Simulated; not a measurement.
The numbers below are computed, except where a source is named.
All-electron atom: Ho XVII in [Kr] 4d10 4f5 (the NIST ground configuration). Code: a radial shooting solver on a logarithmic mesh with Libxc functionals. Model: non-relativistic Kohn-Sham, LDA (Slater exchange, Perdew-Wang correlation), spin-unpolarised, spherical densities, point nucleus; relativity is left out, which matters for an element this heavy.

X-ray form factor f0, the Fourier transform of the density (f0(0) = 51):

sin(theta)/lambda (1/angstrom)  f0 (electrons)
0.05                                    50.825
0.1                                     50.306
0.15                                    49.461
0.2                                     48.318
0.25                                    46.914
0.3                                     45.291
0.4                                     41.581
0.5                                     37.571
0.6                                     33.600
0.8                                     26.694
1                                       21.746
1.25                                    17.911
1.5                                     15.531
2                                       11.960

Timing: the calculation behind this took 0.09 s on one thread (processor not recorded).
